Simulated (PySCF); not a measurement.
PySCF input (TPSS/def2-TZVPD):

```python
from pyscf import gto, scf, dft

mol = gto.M(
    atom='''
    Sn    0.00434563   -0.00040758    0.04862414
    H    -0.12919566   -1.28652501   -1.22463579
    H    -0.08808596    1.30690401   -1.20657105
    ''',
    basis='def2-tzvpd',
    ecp='def2-tzvp',
    charge=-1,
    spin=1,
    verbose=4,
)

mf = dft.UKS(mol, xc='tpss').density_fit(auxbasis='def2-universal-jkfit')
mf.grids.level = 3
mf.conv_tol = 1e-9
mf.max_cycle = 100
mf.max_memory = 1500
mf.kernel()
if not mf.converged:
    mf = mf.newton()
    mf.kernel(mf.make_rdm1())
for _ in range(2):
    mo, _, stable, _ = mf.stability(return_status=True)
    if stable:
        break
    mf.kernel(mf.make_rdm1(mo, mf.mo_occ))
mf.analyze()
```

End of the output:

```
Extra cycle  E= -215.415081431836  delta_E= -5.97e-13  |g|= 1.95e-06  |ddm|= 4.69e-06
converged SCF energy = -215.415081431836  <S^2> = 0.75375949  2S+1 = 2.003756
uhf_internal: lowest eigs of H = [0.1514232  0.16865609 0.19000126]
<class 'pyscf.df.df_jk.DFUKS'> wavefunction is stable in the internal stability analysis
**** SCF Summaries ****
Total Energy =                        -215.415081431835631
Nuclear Repulsion Energy =              13.034701149426247
One-electron Energy =                 -408.991972055602673
Two-electron Energy =                  180.542189474340802
Two-electron Coulomb Energy =          199.352299928338795
DFT Exchange-Correlation Energy =      -18.810110453997982
HOMO-LUMO gap [eV] =                     1.083825526417853
**** MO energy ****
                             alpha | beta                alpha | beta
MO #1   energy= -4.68227045323436  | -4.68131478316706  occ= 1 | 1
MO #2   energy= -3.05592873871065  | -3.05337915296666  occ= 1 | 1
MO #3   energy= -3.05319327646954  | -3.05299454734669  occ= 1 | 1
MO #4   energy= -3.05031990763289  | -3.05015805679096  occ= 1 | 1
MO #5   energy= -0.698410902868522 | -0.694392806601233 occ= 1 | 1
MO #6   energy= -0.697341249820864 | -0.694270205393906 occ= 1 | 1
MO #7   energy= -0.694811333432516 | -0.693644881401002 occ= 1 | 1
MO #8   energy= -0.694718379659626 | -0.691103690092635 occ= 1 | 1
MO #9   energy= -0.691895189996436 | -0.690866156385679 occ= 1 | 1
MO #10  energy= -0.217680464607479 | -0.202504907406077 occ= 1 | 1
MO #11  energy= -0.0593738172619087 | -0.0569949326762647 occ= 1 | 1
MO #12  energy= -0.00833048057208075 | 0.000268959888106046 occ= 1 | 1
MO #13  energy= 0.0517226629037815 | 0.0915525166870932 occ= 1 | 0
MO #14  energy= 0.137229889851197  | 0.142382481959217  occ= 0 | 0
MO #15  energy= 0.159812602109954  | 0.164269364102299  occ= 0 | 0
MO #16  energy= 0.179303809232998  | 0.190897436162677  occ= 0 | 0
MO #17  energy= 0.195230998380268  | 0.201316460114585  occ= 0 | 0
MO #18  energy= 0.195434245406     | 0.205585476995687  occ= 0 | 0
MO #19  energy= 0.199225664369876  | 0.205729273711552  occ= 0 | 0
MO #20  energy= 0.212192967279057  | 0.214031805849321  occ= 0 | 0
MO #21  energy= 0.215706777334716  | 0.218541965874453  occ= 0 | 0
MO #22  energy= 0.246439231996591  | 0.264763984995176  occ= 0 | 0
MO #23  energy= 0.267746436512504  | 0.273152750382812  occ= 0 | 0
MO #24  energy= 0.272231850069498  | 0.278534912741064  occ= 0 | 0
MO #25  energy= 0.360568633500759  | 0.363356789389936  occ= 0 | 0
MO #26  energy= 0.362048206154158  | 0.369120137726168  occ= 0 | 0
MO #27  energy= 0.373510986996377  | 0.383961870130833  occ= 0 | 0
MO #28  energy= 0.393627021490595  | 0.393733808718664  occ= 0 | 0
MO #29  energy= 0.405474917235786  | 0.423473212511716  occ= 0 | 0
MO #30  energy= 0.420745171333222  | 0.424792287993023  occ= 0 | 0
MO #31  energy= 0.454094387126622  | 0.476014784574613  occ= 0 | 0
MO #32  energy= 0.464468126091389  | 0.483818519442974  occ= 0 | 0
MO #33  energy= 0.473432764113485  | 0.485070091240177  occ= 0 | 0
MO #34  energy= 0.50499097223      | 0.512149497662494  occ= 0 | 0
MO #35  energy= 0.554932203449597  | 0.562774314501366  occ= 0 | 0
MO #36  energy= 0.563866266701717  | 0.565904189710247  occ= 0 | 0
MO #37  energy= 0.632944348840931  | 0.636518541252656  occ= 0 | 0
MO #38  energy= 0.660197859359437  | 0.667999772878086  occ= 0 | 0
MO #39  energy= 0.879376011907169  | 0.898105409515716  occ= 0 | 0
MO #40  energy= 0.929279667375802  | 0.947966282570362  occ= 0 | 0
MO #41  energy= 0.957446417367816  | 0.975839390795944  occ= 0 | 0
MO #42  energy= 0.958457006262422  | 0.97902151122082   occ= 0 | 0
MO #43  energy= 0.967881813994519  | 0.982110494476905  occ= 0 | 0
MO #44  energy= 0.968381085907091  | 0.993362146356499  occ= 0 | 0
MO #45  energy= 1.00751210641854   | 1.01245190521604   occ= 0 | 0
MO #46  energy= 1.01030594415872   | 1.0136912455379    occ= 0 | 0
MO #47  energy= 1.16829514706926   | 1.17581219823996   occ= 0 | 0
MO #48  energy= 1.19970339133069   | 1.20654525173443   occ= 0 | 0
MO #49  energy= 1.37606071112656   | 1.39035102406229   occ= 0 | 0
MO #50  energy= 1.38102949302019   | 1.39127463100692   occ= 0 | 0
MO #51  energy= 1.38175478465951   | 1.39246092308832   occ= 0 | 0
MO #52  energy= 1.38912748685783   | 1.3956243208192    occ= 0 | 0
MO #53  energy= 1.40458965156108   | 1.40960399731206   occ= 0 | 0
MO #54  energy= 1.86509522212749   | 1.86483900063432   occ= 0 | 0
MO #55  energy= 1.90421017557731   | 1.90732728726668   occ= 0 | 0
MO #56  energy= 1.92407772510355   | 1.92730550045357   occ= 0 | 0
MO #57  energy= 1.98966086453787   | 1.9905205831121    occ= 0 | 0
MO #58  energy= 2.26420197170977   | 2.26791647651675   occ= 0 | 0
MO #59  energy= 2.41914490416801   | 2.42305652628112   occ= 0 | 0
MO #60  energy= 2.45916967776481   | 2.46329372191679   occ= 0 | 0
MO #61  energy= 2.49601851442114   | 2.49986744695801   occ= 0 | 0
MO #62  energy= 2.50481131628138   | 2.50967355944626   occ= 0 | 0
MO #63  energy= 2.51537202265816   | 2.52089930571375   occ= 0 | 0
MO #64  energy= 2.54742569162467   | 2.55124554097159   occ= 0 | 0
MO #65  energy= 2.58321565770925   | 2.58459064713565   occ= 0 | 0
MO #66  energy= 2.68999771901135   | 2.69388851114238   occ= 0 | 0
MO #67  energy= 2.92618242009327   | 2.9310063447206    occ= 0 | 0
MO #68  energy= 3.02454149173369   | 3.02941810602631   occ= 0 | 0
MO #69  energy= 3.43575604583224   | 3.44162836169241   occ= 0 | 0
MO #70  energy= 36.2443302325432   | 36.2452013824639   occ= 0 | 0
MO #71  energy= 36.9055112588752   | 36.9074545085704   occ= 0 | 0
MO #72  energy= 37.0780313710385   | 37.0779837432407   occ= 0 | 0
MO #73  energy= 37.0934577876763   | 37.0933658802018   occ= 0 | 0
MO #74  energy= 113.664223629323   | 113.664616069431   occ= 0 | 0

[...]
```
